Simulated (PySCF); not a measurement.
Some computed properties have been withheld. Give your best values.

In(SMe2)Et3, C₈H₂₁InS.
SMILES: `C[CH2][In]([CH2]C)([CH2]C)<-[S](C)C`

```json
{"property": "point group", "level": "PBE0-D3(BJ)/def2-SVP", "value": "?"}
{"property": "rotational constants A, B, C", "level": "PBE0-D3(BJ)/def2-SVP", "value": "0.693, 0.619, 0.542 GHz"}
{"property": "dipole moment", "level": "B3LYP/def2-SVPD", "value": "3.34 D"}
{"property": "HOMO energy", "level": "B3LYP/def2-SVPD", "value": "?"}
{"property": "LUMO energy", "level": "B3LYP/def2-SVPD", "value": "-0.25 eV"}
{"property": "lowest singlet excitation", "level": "TDDFT B3LYP/def2-SVPD", "value": "4.88 eV (254 nm, f = 0.019)"}
{"property": "strongest line among the 10 lowest singlet transitions", "level": "TDDFT B3LYP/def2-SVPD", "value": "?"}
{"property": "lowest triplet excitation (Tamm–Dancoff)", "level": "TDA B3LYP/def2-SVPD", "value": "?"}
{"property": "static isotropic polarisability", "level": "B3LYP/def2-SVPD", "value": "163.6 au"}
{"property": "13C chemical shifts (computed TMS as zero) by class", "level": "GIAO PBE0/pcSseg-1 (def2-TZVP on In)", "value": "20.3 (2 C), 15.2 (3 C), 5.3 (3 C) ppm"}
{"property": "1H chemical shifts (computed TMS as zero) by class", "level": "GIAO PBE0/pcSseg-1 (def2-TZVP on In)", "value": "?"}
{"property": "isotropic shieldings of nuclei other than C and H, by class", "level": "GIAO PBE0/pcSseg-1 (def2-TZVP on In)", "value": "?"}
```

Gas-phase values; electronic properties from PySCF, density fitting. Geometry: PBE0-D3(BJ)/def2-SVP, one conformer, isolated molecule. Atoms past krypton carry effective core potentials; spin–orbit coupling is left out. Atoms bound to In lack the heavy atom's spin–orbit term in their shielding, so their NMR values are less reliable. NMR classes are plain means over equivalent atoms (diastereotopic ones count apart unless rotation or inversion swaps them), as if these changed places fast; in this geometry the members of some classes differ.

Task: What is the point group?

Result: C1.

Task: What is the lowest triplet excitation (Tamm–Dancoff)?

Result: 4.62 eV.

Task: What are the isotropic shieldings of nuclei other than C and H, by class?

Result: 594 (1 S) ppm.

Task: What is the HOMO energy?

Result: -5.87 eV.

Task: The 1H chemical shifts (computed TMS as zero) by class?

Result: 2.02 (6 H), 1.24 (9 H), 0.41 (6 H) ppm.

Task: Give the strongest line among the 10 lowest singlet transitions.

Result: S2 at 4.94 eV (251 nm, f = 0.033).

In atomic units the dipole is 1.32 e·bohr (1 au = 2.5417 D). The principal polarisabilities are 156.8, 164.0 and 169.9 au; their mean is the isotropic value. With B = h/(8π²I), that is 505.379 GHz u Å² over I, the principal moments of inertia are 729.3, 817.0 and 932.2 u Å² (most abundant isotopes); the inertial defect Ic − Ia − Ib is -614.1 u Å² (zero for a rigid planar frame, negative otherwise). In wavenumbers S1 is 39300 cm⁻¹ (1 eV = 8065.54 cm⁻¹). The polarisability is 24.24 Å³ as a volume (1 au = 0.148185 Å³). A dipole of 3.34 D is allowed in C1, and pure rotational transitions are dipole-allowed.

Wall time of the runs with 31 atoms in the input: PBE0/pcSseg-1 In:def2-TZVP NMR shielding, 2 min; TDDFT B3LYP/def2-SVPD, 2.9 min; PBE0-D3(BJ)/def2-SVP geometry optimisation, 12 min. They ran on 2 threads of Intel Xeon Platinum 8259CL. The times give a sense of scale, and aren't a controlled comparison. The hosts were shared with other jobs, which can slow a run.
